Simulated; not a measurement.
Relaxation of CH5BOSi (9 atoms, charge 0, multiplicity 1), to a largest force component of 0.02 eV/Å in at most 50 steps.

Method: RKS PBE0/def2-SVP.

```xyz
9
Properties=species:S:1:pos:R:3
B -0.169 1.241 -0.992
C 0.409 -0.143 -0.849
Si 0.286 -1.153 0.611
O -0.482 -0.673 1.953
H -0.039 1.837 -1.995
H -0.761 1.752 -0.107
H 0.946 -0.580 -1.685
H -0.297 -1.507 2.454
H -0.901 0.182 2.004
```

Where does it end, and by what steps?

It converged. After 12 steps the energy has fallen by 2.325 eV; H8 moved furthest, 0.93 Å.

```csv
step,energy less start (eV),largest force component (eV/Å),accepted
0,0.0000,6.417,yes
1,-1.0823,3.237,yes
2,-1.7632,2.000,yes
3,-2.0483,1.275,yes
4,-2.1463,0.830,yes
5,-2.2360,0.821,yes
6,-2.2806,0.702,yes
7,-2.3064,0.410,yes
8,-2.3207,0.104,yes
9,-2.3237,0.101,yes
10,-2.3248,0.045,yes
11,-2.3249,0.054,yes
12,-2.3250,0.010,yes
```

```xyz
9
Properties=species:S:1:pos:R:3
B -0.229 1.023 -0.677
C 0.483 -0.284 -0.808
Si 0.592 -1.577 0.392
O -0.212 -0.463 1.792
H -0.329 1.862 -1.544
H -0.814 1.375 0.365
H 0.945 -0.520 -1.778
H -0.925 -0.829 2.332
H -0.519 0.370 1.321
```

Whether the end is a true minimum wasn't checked by a vibrational analysis.

The run took 33 s on 2 threads of Intel(R) Xeon(R) Platinum 8488C (Sapphire Rapids), on a shared host, peak memory 0.18 GiB.
